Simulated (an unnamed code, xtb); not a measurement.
Stretching the Ga1–H2 bond in GaH3 (SMILES [GaH3]) (multiplicity 1 held, fragments rigid). Energies count from the point at 1.570 Å.
Geometry at that point (charge 0, multiplicity 1):
```csv
atom,x (Å),y (Å),z (Å)
Ga,0.0000,0.0000,0.0000
H,1.5659,-0.1090,-0.0205
H,-0.8774,-1.3017,0.0061
H,-0.6885,1.4107,0.0144
```

Restricted levels (R-, RO-) in cc, def2 and unpolarised 6-31G sets keep to the state of the molecule at rest. Unrestricted levels (U-) break spin symmetry where that is lower. Active spaces are followed from a long bond inwards. Levels need not reach the same state.

Correlated levels freeze the cores. Filled d and f shells under p-block atoms count as core.

Programs: unnamed code (Gaussian orbitals); xtb for the GFN methods. Values without a source in brackets are computed. The GFN methods have no spin term and hold the electronic entropy of 300 K.

| level | energy at R = 5.024 Å (kJ/mol) |
|---|---|
| GFN2-xTB | 387.8 |
| R-B3LYP/cc-pVTZ | 479.2 |
| U-wB97X-V/cc-pVTZ | 360.2 |
| R-MP2/cc-pVTZ | ___ |
| U-CCSD/cc-pVTZ | 347.7 |
| R-CCSD(T)/cc-pVTZ | 315.8 |
| CASSCF(2,2)/cc-pVTZ | 310.4 |
| SC-NEVPT2 on CASSCF(2,2)/cc-pVTZ | ___ |
| FIC-NEVPT4(SD) on CASSCF(2,2)/cc-pVTZ | 347.3 |

Restricted coupled cluster breaks down on a bond stretched this far: the R-CCSD(T) value, which falls below those of U-CCSD and FIC-NEVPT4(SD), reflects a failure of the method and is not the bond's true energy.

**Question.** Fill in the missing entries.

**Answer.** 
- R-MP2/cc-pVTZ, energy at R = 5.024 Å (kJ/mol): 490.1
- SC-NEVPT2 on CASSCF(2,2)/cc-pVTZ, energy at R = 5.024 Å (kJ/mol): 335.9

Doubts at one or more of the structures used: a restricted determinant that unrestricted orbitals would lower (R-B3LYP/cc-pVTZ, R-MP2/cc-pVTZ, R-CCSD(T)/cc-pVTZ); a spin-contaminated determinant (U-wB97X-V/cc-pVTZ, U-CCSD/cc-pVTZ); other coupled-cluster roots lie near (R-CCSD(T)/cc-pVTZ); T1 above 0.05 (R-CCSD(T)/cc-pVTZ).

The unnamed code is a first-principles code.
